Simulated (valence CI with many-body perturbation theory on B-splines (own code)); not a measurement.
**Level structure of At⁸⁰⁺**

Computed by valence CI with perturbative core correlation (CI+MBPT): three valence electrons over a frozen Dirac-Fock core [He], radial functions for each j: 9 s, 9 p, 8 d, 6 f, 3 g, 1 h, with the one-electron correlation potential Σ1, the two-electron term Σ2, the three-electron term Σ3, Breit, model QED; selected CI, second order for the rest, scaled by the run's own slope (own B-spline code, finite nucleus).

The last digits are not significant, and no measured levels were compared; by estimate large intervals hold to a few tenths of a per cent, small ones and those within an open d or f shell to about a per cent.

Levels 1 to 43 of 43, with energies above the lowest level, (2s^2 2p1/2) J=1/2. "Leading %" is the weight of the configuration and term that name the level; weights of strongly mixed levels are sums over their largest components and can fall short, so below about 35 % the name and the second component can differ from the true leading terms, or belong to a minority configuration. In the jj column 3d3/2^4 stands for four electrons in 3d with j = 3/2. Lifetimes count E1, E2, E3, M1 and M2 decay at the calculated energies, and are blank where another channel may lead or the interval is too uncertain; long ones can be off by a factor of two.

| No. | Configuration | Term | J | E (eV) | Leading % | Lifetime | Second component | g | Leading jj |
| --- | --- | --- | --- | --- | --- | --- | --- | --- | --- |
| 1 | 2s²2p | ²P° | 1/2 | 0 | 100 |  |  | 0.596 | 2s^2 2p1/2 (100 %) |
| 2 | 2s2p² | ⁴P | 1/2 | 349 | 48 | 26.3 ps | 32 % 2s2p² ²S | 1.980 | 2s 2p1/2^2 (100 %) |
| 3 | 2s²2p | ²P° | 3/2 | 2789 | 99 | 3.42 ps |  | 1.285 | 2s^2 2p3/2 (99 %) |
| 4 | 2s2p² | ⁴P | 3/2 | 3037 | 89 | 1.72 ps | 8 % 2s2p² ²D | 1.600 | 2s 2p1/2 2p3/2 (100 %) |
| 5 | 2s2p² | ²D | 5/2 | 3080 | 65 | 74.2 ps | 35 % 2s2p² ⁴P | 1.285 | 2s 2p1/2 2p3/2 (100 %) |
| 6 | 2s2p² | ²P | 1/2 | 3171 | 68 | 19.2 fs | 32 % 2s2p² ⁴P | 1.275 | 2s 2p1/2 2p3/2 (100 %) |
| 7 | 2s2p² | ²D | 3/2 | 3172 | 60 | 20.5 fs | 39 % 2s2p² ²P | 0.964 | 2s 2p1/2 2p3/2 (100 %) |
| 8 | 2p³ | ²P° | 3/2 | 3530 | 49 | 27.2 fs | 27 % 2p³ ²D° | 1.293 | 2p1/2^2 2p3/2 (99 %) |
| 9 | 2s2p² | ⁴P | 5/2 | 5844 | 65 | 86.0 fs | 35 % 2s2p² ²D | 1.407 | 2s 2p3/2^2 (100 %) |
| 10 | 2s2p² | ²S | 1/2 | 5977 | 68 | 24.7 fs | 20 % 2s2p² ⁴P | 1.912 | 2s 2p3/2^2 (100 %) |
| 11 | 2s2p² | ²P | 3/2 | 5977 | 58 | 13.0 fs | 32 % 2s2p² ²D | 1.155 | 2s 2p3/2^2 (100 %) |
| 12 | 2p³ | ⁴S° | 3/2 | 6258 | 56 | 13.3 fs | 44 % 2p³ ²D° | 1.422 | 2p1/2 2p3/2^2 (100 %) |
| 13 | 2p³ | ²D° | 5/2 | 6280 | 100 | 13.9 fs |  | 1.147 | 2p1/2 2p3/2^2 (100 %) |
| 14 | 2p³ | ²P° | 1/2 | 6352 | 100 | 12.7 fs |  | 0.596 | 2p1/2 2p3/2^2 (100 %) |
| 15 | 2p³ | ²P° | 3/2 | 9099 | 51 | 8.91 fs | 28 % 2p³ ²D° | 1.277 | 2p3/2^3 (100 %) |
| 16 | 2s²3s | ²S | 1/2 | 14810 | 98 | 1.66 fs |  | 1.973 | 2s^2 3s (98 %) |
| 17 | 2s²3p | ²P° | 1/2 | 14922 | 97 | 44.1 fs |  | 0.647 | 2s^2 3p1/2 (97 %) |
| 18 | 2s2p3s | ⁴P° | 1/2 | 15044 | 85 | 1.85 fs | 13 % 2s2p3s ²P° | 2.344 | 2s 2p1/2 3s (99 %) |
| 19 | 2s2p3s | ⁴P° | 3/2 | 15076 | 58 | 1.68 fs | 42 % 2s2p3s ²P° | 1.508 | 2s 2p1/2 3s (100 %) |
| 20 | 2s2p3s | ²P° | 1/2 | 15116 | 95 | 2.05 fs |  | 0.662 | 2s 2p1/2 3s (99 %) |
| 21 | 2s2p3p | ⁴D | 1/2 | 15139 | 72 | 2.57 fs | 22 % 2s2p3p ²P | 0.247 | 2s 2p1/2 3p1/2 (100 %) |
| 22 | 2s2p3p | ⁴D | 3/2 | 15171 | 38 | 1.04 fs | 35 % 2s2p3p ²D | 1.064 | 2s 2p1/2 3p1/2 (100 %) |
| 23 | 2s2p3p | ⁴P | 1/2 | 15231 | 44 | 1.88 fs | 31 % 2s2p3p ²S | 1.881 | 2s 2p1/2 3p1/2 (99 %) |
| 24 | 2p²3s | ⁴P | 1/2 | 15457 | 45 | 2.09 fs | 32 % 2p²3s ²S | 1.975 | 2p1/2^2 3s (98 %) |
| 25 | 2p²3p | ²P° | 1/2 | 15544 | 47 | 649 as | 37 % 2p²3p ⁴D° | 0.636 | 2p1/2^2 3p1/2 (98 %) |
| 26 | 2s²3p | ²P° | 3/2 | 15745 | 98 | 35.5 fs |  | 1.313 | 2s^2 3p3/2 (98 %) |
| 27 | 2s²3d | ²D | 3/2 | 15813 | 98 | 300 as |  | 0.779 | 2s^2 3d3/2 (98 %) |
| 28 | 2s2p3p | ⁴P | 3/2 | 15978 | 31 | 3.42 fs | 26 % 2s2p3p ⁴D | 1.379 | 2s 2p1/2 3p3/2 (100 %) |
| 29 | 2s2p3p | ⁴D | 5/2 | 16007 | 29 | 1.24 fs | 28 % 2s²3d ²D | 1.265 | 2s 2p1/2 3p3/2 (72 %) |
| 30 | 2s2p3p | ²D | 3/2 | 16020 | 42 | 1.55 fs | 25 % 2s2p3p ²P | 1.234 | 2s 2p1/2 3p3/2 (100 %) |
| 31 | 2s2p3p | ²P | 1/2 | 16023 | 45 | 962 as | 21 % 2s2p3p ²S | 1.336 | 2s 2p1/2 3p3/2 (100 %) |
| 32 | 2s²3d | ²D | 5/2 | 16032 | 71 | 480 as | 12 % 2s2p3p ⁴D | 1.214 | 2s^2 3d5/2 (71 %) |
| 33 | 2s2p3d | ⁴F° | 3/2 | 16033 | 68 | 1.15 fs | 14 % 2s2p3d ²D° | 0.575 | 2s 2p1/2 3d3/2 (100 %) |
| 34 | 2s2p3d | ⁴F° | 5/2 | 16068 | 38 | 1.92 fs | 36 % 2s2p3d ²F° | 0.984 | 2s 2p1/2 3d3/2 (100 %) |
| 35 | 2s2p3d | ²P° | 3/2 | 16088 | 30 | 257 as | 24 % 2s2p3d ²D° | 1.125 | 2s 2p1/2 3d3/2 (100 %) |
| 36 | 2s2p3d | ⁴D° | 1/2 | 16092 | 52 | 248 as | 42 % 2s2p3d ²P° | 0.444 | 2s 2p1/2 3d3/2 (100 %) |
| 37 | 2s2p3d | ⁴P° | 5/2 | 16254 | 32 | 350 as | 30 % 2s2p3d ⁴D° | 1.290 | 2s 2p1/2 3d5/2 (100 %) |
| 38 | 2s2p3d | ²F° | 7/2 | 16287 | 42 | 356 as | 35 % 2s2p3d ⁴F° | 1.208 | 2s 2p1/2 3d5/2 (100 %) |
| 39 | 2s2p3d | ²F° | 5/2 | 16301 | 44 | 355 as | 27 % 2s2p3d ²D° | 1.075 | 2s 2p1/2 3d5/2 (100 %) |
| 40 | 2s2p3d | ²P° | 3/2 | 16301 | 38 | 367 as | 29 % 2s2p3d ²D° | 1.134 | 2s 2p1/2 3d5/2 (95 %) |
| 41 | 2p²3p | ²P° | 3/2 | 16387 | 34 | 1.27 fs | 18 % 2p²3p ⁴D° | 1.307 | 2p1/2^2 3p3/2 (94 %) |
| 42 | 2p²3d | ²D | 3/2 | 16436 | 43 | 1.86 fs | 31 % 2p²3d ⁴F | 0.777 | 2p1/2^2 3d3/2 (98 %) |
| 43 | 2p²3d | ²D | 5/2 | 16658 | 37 | 359 as | 18 % 2p²3d ⁴D | 1.181 | 2p1/2^2 3d5/2 (98 %) |

The ionisation energy to 2s² ¹S0 of the next ion comes out as 26077 eV (NIST: 26090 ± 150 eV (theoretical)). All 43 levels together are meant to be complete up to 16664 eV.

The calculation behind this took 17 s of wall time on one thread of Arm Neoverse N1. The host was shared, so the time is rough.
